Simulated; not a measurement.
Two members of one family (Series Cu(amdMe)L), computed with an electronic-structure code in the gas phase. Binding counts from free atoms in the multiplicity of their measured ground term, without zero-point energy. Names give formal oxidation states. A dash marks a value that wasn't run or was left out as unsound. The structures are stationary points that may keep the symmetry of their start. Remarks come from the PBE and PBE0 runs and from stability tests at other levels; not every state was tested. HOMO above LUMO (over both spins in singlets and doublets, within one spin in higher multiplets; at PBE or PBE0), or a gap under 0.15 eV within one spin, warns that the state may not be the lowest or that an electron is smeared out.

First: Cu(amdMe)(C2H4) (singlet, charge 0, PBE-D4/def2-SVP geometry).

```xyz
22

Cu    1.283   -0.270    0.249
N    -0.048    1.125   -0.305
C    -0.236    2.503   -0.664
C    -1.033    0.223   -0.222
C    -2.490    0.507   -0.495
N    -0.583   -0.989    0.127
C    -1.439   -2.128    0.300
H    -0.687    2.646   -1.677
H     0.746    3.016   -0.681
H    -0.877    3.072    0.056
H    -2.838   -0.075   -1.373
H    -2.679    1.578   -0.690
H    -3.114    0.189    0.366
H    -0.825   -3.027    0.506
H    -2.059   -2.362   -0.600
H    -2.154   -2.026    1.157
C     2.900   -1.311    0.773
C     3.238    0.027    0.498
H     2.771   -1.662    1.812
H     3.066   -2.104    0.022
H     3.676    0.314   -0.473
H     3.382    0.755    1.315
```

| level | HOMO (eV) | LUMO (eV) | gap (eV) | vertical IE (eV) | vertical triplet (eV) | binding per atom (eV) |
| --- | --- | --- | --- | --- | --- | --- |
| PBE-D4/def2-SVP | -3.89 | -1.29 | 2.60 | – | – | 4.25 |
| PBE-D4/def2-TZVP | -4.08 | -1.46 | 2.62 | 6.77 | 3.25 | 4.18 |
| r2SCAN-D4/def2-TZVP | -4.23 | -1.32 | 2.91 | – | 3.26 | 4.08 |
| PBE0-D4/def2-TZVP | -5.15 | -0.54 | 4.61 | 6.75 | 3.45 | 4.08 |
| HSE06-D4/def2-TZVP | -4.76 | -0.92 | 3.84 | – | – | 4.08 |

Metal–donor distances: 2 × N 2.00 to 2.01 Å, 2 × C 1.99 Å. Remarks: restricted SCF unstable in HF, gap within one spin near zero at PBE or PBE0 (triplet).

Second: Cu(amdMe)(C3H6) (singlet, charge 0, PBE-D4/def2-SVP geometry).

```xyz
25

Cu    0.3303    0.7828   -0.4775
N     0.7427   -1.1654   -0.7314
C     1.2723   -2.1676   -1.6097
C     0.2420   -1.4338    0.4814
C     0.1966   -2.8272    1.0566
N    -0.1905   -0.3322    1.1075
C    -0.7722   -0.3189    2.4210
H     2.1047   -2.7653   -1.1603
H     1.6830   -1.6848   -2.5192
H     0.5075   -2.9076   -1.9594
H     1.2256   -3.2071    1.2283
H    -0.2848   -3.5271    0.3426
H    -0.3527   -2.8698    2.0148
H    -0.9961    0.7266    2.7127
H    -0.1033   -0.7325    3.2155
H    -1.7377   -0.8793    2.4912
C     0.6316    2.2674   -1.7697
C     0.0241    2.7518   -0.5944
C    -1.4430    3.0809   -0.4780
H     0.0331    2.0916   -2.6815
H     1.7189    2.3690   -1.9278
H     0.6760    3.2095    0.1750
H    -1.8454    2.8169    0.5209
H    -1.6144    4.1729   -0.6176
H    -2.0483    2.5495   -1.2406
```

Task: Estimate the same table for the second.

Result: 
```
              level  HOMO (eV)  LUMO (eV)  gap (eV)  vertical IE (eV)  vertical triplet (eV)  binding per atom (eV)
    PBE-D4/def2-SVP      -3.83      -1.11      2.72                 –                      –                   4.27
   PBE-D4/def2-TZVP      -4.02      -1.27      2.75              6.68                   3.27                   4.20
r2SCAN-D4/def2-TZVP      -4.18      -1.13      3.04                 –                   3.29                   4.10
  PBE0-D4/def2-TZVP      -5.10      -0.36      4.74              6.67                   3.48                   4.11
 HSE06-D4/def2-TZVP      -4.71      -0.74      3.97                 –                      –                   4.11
```

Metal–donor distances: 2 × N 2.01 Å, 2 × C 1.99 to 2.00 Å. Remarks: restricted SCF unstable in HF, gap within one spin near zero at PBE or PBE0 (triplet).

Run times: 24 timed runs behind this (inputs of 22 to 25 atoms) took 1.5 to 9.5 s of wall time each (median 3.8 s), on one NVIDIA H100 GPU, with 2 threads of AMD EPYC 7R13. Of these: PBE-D4/def2-SVP single point (2 runs), 1.5 to 2 s each; PBE-D4/def2-TZVP single point (7 runs), 2.6 to 6 s each; r2SCAN-D4/def2-TZVP single point (4 runs), 3 to 7.5 s each; PBE0-D4/def2-TZVP single point (7 runs), 2.1 to 7 s each; PBE-D4/def2-SVP relaxation (2 runs), 8.5 to 9.5 s each. Launch command: `dft run in.yaml --threads 2 --pin off --events-out ev --progress --plain --max-ram 22528MiB --backend cuda --devices 0, --max-vram 18GiB`. Each time covers all that its run computed. The hosts and some GPUs were shared, so the times are rough. The program was a development build.
